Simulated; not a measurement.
Program: an electronic-structure code.

Input file:

```yaml
crystal:
  periodic: [false, false, false]
  atoms:
    - { symbol: O, position_ang: [-0.36763, -0.603991, 1.770897] }
    - { symbol: Si, position_ang: [-0.831387, -0.173952, 0.24545] }
    - { symbol: F, position_ang: [-1.772667, 1.15189, 0.302757] }
    - { symbol: Si, position_ang: [1.122634, 0.36205, -0.886893] }
    - { symbol: H, position_ang: [-1.039756, -0.989997, 2.361872] }
    - { symbol: H, position_ang: [-1.684481, -1.240133, -0.394986] }
    - { symbol: H, position_ang: [0.795806, 0.872848, -2.265881] }
    - { symbol: H, position_ang: [1.998908, -0.856285, -1.018295] }
    - { symbol: H, position_ang: [1.867073, 1.43117, -0.131923] }
basis:
  gaussian: { orbitals: def2-SVP }
hamiltonian:
  xc: lda
neb:
  order_check: false
  images: 5
  f_tol: 0.03
  max_iterations: 6
  initial_path: idpp
  final_atoms:
    - { symbol: O, position_ang: [-0.62840255, 0.18375348, 1.78617205] }
    - { symbol: Si, position_ang: [-0.75564761, -0.39229766, 0.24415281] }
    - { symbol: F, position_ang: [-2.07288419, 0.23485958, -0.47558396] }
    - { symbol: Si, position_ang: [1.13223454, 0.36306146, -0.87490163] }
    - { symbol: H, position_ang: [-1.26814751, -0.13676541, 2.44780483] }
    - { symbol: H, position_ang: [-0.96707271, -1.8853002, 0.22620977] }
    - { symbol: H, position_ang: [1.21595176, 1.86302273, -0.7763166] }
    - { symbol: H, position_ang: [1.06323885, -0.0311667, -2.32711973] }
    - { symbol: H, position_ang: [2.36922941, -0.24556727, -0.26741955] }
  spring: -5.0
```

Command:

```bash
$ dft run input.yaml --threads 1 --pin off --max-ram 2048MiB --backend cpu --events-out ev --progress --plain --runs-dir out
```

Q: What happens when this is run?

A: The program refused the input.

```
Error: invalid value for `neb.spring`: must be finite and > 0; got -5 eV/Å²
```

Run time: the LDA/def2-SVP path search behind this (9 atoms in its input) lasted 0.11 s of wall time on one thread of AMD EPYC (Zen 3). The host was shared with other jobs. The program was a development build.
